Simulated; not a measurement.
A made-up structure of C₂H₅BO, singlet:

B1  (-0.277, 0.758, -1.048)
C2  (0.579, -0.003, -0.360)
C3  (-0.068, -0.342, 0.594)
O4  (0.587, -1.015, 1.265)
H5  (0.227, 1.094, -1.905)
H6  (-1.502, 1.036, -0.723)
H7  (1.692, -0.299, -0.584)
H8  (-1.182, -0.072, 0.861)
H9  (-0.057, -1.157, 1.900)
(Å)

It is relaxed with PBE-D4/def2-SVP and then PBE0-D4/def2-TZVP. Atoms count as bonded within 1.22 times the sum of their covalent radii (H–H: 0.88 Å). The end point is not checked to be a true minimum.

Q: Does its bonding change? (Judge from chemistry; the calculation decides.)

A: The calculation gives: No: no bond forms or breaks.

Where it ends: The first stage lowers the energy by 5.88 eV in 7 steps. It ends as C₂H₅BO ([BH2][CH][CH][OH]):
```tsv
atom	x (Å)	y (Å)	z (Å)
B1	-0.2879	0.9239	-1.3068
C2	0.5307	0.0391	-0.3974
C3	-0.0467	-0.4308	0.7234
O4	0.5841	-1.2203	1.5979
H5	0.1571	1.3792	-2.3205
H6	-1.4222	1.1789	-1.0035
H7	1.5625	-0.2476	-0.5854
H8	-1.0782	-0.1773	0.9646
H9	0.0006	-1.4451	2.3277
```

Labels in which every atom is bracketed show which atoms are joined, not bond orders.

For scale, one of the runs: PBE0-D4/def2-TZVP relaxation, 154 basis functions, launched by `dft run in.yaml --threads 2 --pin off --events-out ev --progress --plain --max-ram 4352MiB`. The run took about 19 s on 2 CPU threads of an Arm Neoverse V1 (shared host).
